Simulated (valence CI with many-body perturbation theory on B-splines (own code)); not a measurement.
# Sensitivity of CI+MBPT for Fl99+

Calculated by valence CI with perturbative core correlation (CI+MBPT): five valence electrons over a frozen Dirac-Fock core [Ne], a basis of 6 s, 6 p, 5 d, 3 f, 1 g functions for each j, with the one-electron correlation potential Σ1, the two-electron term Σ2, the three-electron term Σ3, Breit, model QED; selected CI, second order for the rest, scaled by the run's own slope (own B-spline code, finite nucleus).

The last digits are not significant, and no measured levels were compared; by estimate large intervals hold to a few tenths of a per cent, small ones and those within an open d or f shell to about a per cent. Among the levels kept, up to 570 cm⁻¹ of a level comes from second order outside the variational space, and about a tenth of that is noise between levels of different J, which matters for small intervals. The start configuration was taken from a lighter ion of the sequence.

The reference run has the lowest level (3s^2 3p1/2^2 3p3/2) J=3/2 and an ionisation energy of 16795.9 eV. Its largest variational space holds 10000 state functions.

Levels are named by their leading jj configuration (3d3/2^4 stands for four electrons in 3d with j = 3/2), which in mixed levels can hold well under half, so a name can repeat and another be missing. Letters in brackets count levels of one name in rising energy.

Changed runs:
A. highest l with Σ1, explicit Σ2 and valence Breit (higher l get mean screening factors) 3 → 2
B. scale of Σ1 1 → 0; natural orbitals for correlation on → off
C. averaging of valence orbitals over low configurations on → off; orbitals per symmetry with explicit Σ2 and valence Breit (the others get mean screening factors) 5 → 4
D. correlating orbitals by l 3 3 3 2 1 → 0 0 0 0 0 (bad on purpose)

Excitation energies of the reference run in eV, and shifts in cm⁻¹:

```
                             Level  Reference       A       B        C      D
        (3s^2 3p1/2^2 3d3/2) J=3/2      405.7    +491   +3091     +103   +483
        (3s^2 3p1/2^2 3d5/2) J=5/2     1019.6    +405   -1578     +186   -657
        (3s^2 3p1/2 3p3/2^2) J=3/2     3283.5    -115  -11796     -183  -6402
        (3s^2 3p1/2 3p3/2^2) J=5/2     3299.4     -55  -11587     -280  -5937
        (3s^2 3p1/2 3p3/2^2) J=1/2     3328.4    +1.6  -11056     -109  -5111
        (3s 3p1/2^2 3p3/2^2) J=5/2     3626.0    -142   -7460     -205  -6164
(3s^2 3p1/2 3p3/2 3d3/2) J=3/2 [a]     3663.4    +114   -7788     -120  -5621
        (3s 3p1/2^2 3p3/2^2) J=1/2     3676.4     +71   -7187      -54  -5076
(3s^2 3p1/2 3p3/2 3d3/2) J=5/2 [a]     3678.0    +160   -8752     -175  -6165
(3s^2 3p1/2 3p3/2 3d3/2) J=1/2 [a]     3688.2    +104   -8441      -85  -6076
(3s^2 3p1/2 3p3/2 3d3/2) J=3/2 [b]     3689.7    +117   -8315     -147  -5920
    (3s^2 3p1/2 3p3/2 3d3/2) J=7/2     3696.0    +241   -8311     -233  -5330
            Ionisation energy (eV)    16795.9  -0.019    -2.0  +0.0013   -1.4
```

Timing: 5 timed runs behind this took 3.9 to 8.2 s of wall time each (median 7.4 s), on one thread of AMD EPYC 9R45 (Zen 5). The hosts were shared with other jobs.
